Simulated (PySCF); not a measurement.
# Computed structure and properties of [Ra(N2)]2+

System: [Ra(N2)]2+ (singlet); start: template (C∞v). Method: PySCF 2.14.0, RKS r2SCAN, Ra CRENBL with ECP78, N def2-SVP; non-relativistic Hamiltonian with scalar-relativistic core potentials where named; density fitting; no spin-orbit coupling.

Input of the relaxation:

```python
mol = gto.M(atom='''
Ra     0.00000     0.00000    -0.37024
N      0.00000     0.00000     2.43306
N      0.00000     0.00000     3.54306''',
    basis={'Ra': 'CRENBL', 'N': 'def2-SVP'},
    ecp={'Ra': 'CRENBL'},
    charge=2, spin=0)
mf = dft.RKS(mol, xc='R2SCAN')
mf.grids.atom_grid = (50, 194)
mf = mf.density_fit()  # fitting sets: Ra AutoAux, N def2-universal-JKFIT
mf.conv_tol = 1e-08; mf.max_cycle = 55
mf.kernel(dm0)  # dm0: converged density of the start geometry
# quasi-Newton relaxation in Cartesian coordinates to a largest gradient under 0.00045 Eh/bohr, steps kept in the point group
```

Run from Python with OMP_NUM_THREADS=2; the lines above give its settings. Where DIIS fails, smearing, a level shift and second-order steps follow.
It took 16 s on 2 threads of AMD EPYC 7571 (shared host), from the converged density of the start.

Course of the relaxation:

```csv
step,energy above end (eV),largest force component within the symmetry (eV/Å)
0,0.0557,1.504
1,0.0394,1.558
2,0.0140,0.563
3,0.0009,0.072
4,0.0001,0.029
5,0.0000,0.002
```

Relaxed geometry (C∞v):

```xyz
3

Ra    0.0000    0.0000   -0.4999
N     0.0000    0.0000    2.5011
N     0.0000    0.0000    3.6047
```

```csv
contact,Å
Ra1–N2 (N2),3.001
```

On the finer grid (75, 302):

```
HOMO                                                          : -19.37 eV
LUMO                                                          : -10.87 eV
Dipole about the centre of mass                               : 1.55 D
Set of Mulliken populations of Ra1 outside the core potential : s 2.02, p 6.02, d 0.05
D3(BJ) dispersion energy (not in the energies)                : -0.017 eV
```

```json
{"atom": "Ra1", "Mulliken (e)": "1.91", "Löwdin (e)": "1.79", "spin (e)": "0.00"}
{"atom": "N2", "Mulliken (e)": "-0.09", "Löwdin (e)": "-0.02", "spin (e)": "0.00"}
{"atom": "N3", "Mulliken (e)": "0.17", "Löwdin (e)": "0.24", "spin (e)": "0.00"}
```

No frequency check is given for this geometry.

Taking off one N2 (charge 0, singlet; the rest: singlet) in vacuum, both parts rigid, costs 0.65 eV; the small basis without counterpoise inflates it. Parting with an electron moved from the ligand to the metal can be far cheaper, even downhill.

Rigid scan of N2 along the line from its metal:

```json
{"distance to N2 (Å)": "2.70", "energy (eV)": "0.144"}
{"distance to N2 (Å)": "2.80", "energy (eV)": "0.055"}
{"distance to N2 (Å)": "2.90", "energy (eV)": "0.012"}
{"distance to N2 (Å)": "3.00", "energy (eV)": "0.000"}
{"distance to N2 (Å)": "3.10", "energy (eV)": "0.009"}
{"distance to N2 (Å)": "3.20", "energy (eV)": "0.031"}
{"distance to N2 (Å)": "3.40", "energy (eV)": "0.094"}
```

One start shape was tried, so this needn't be the lowest isomer.
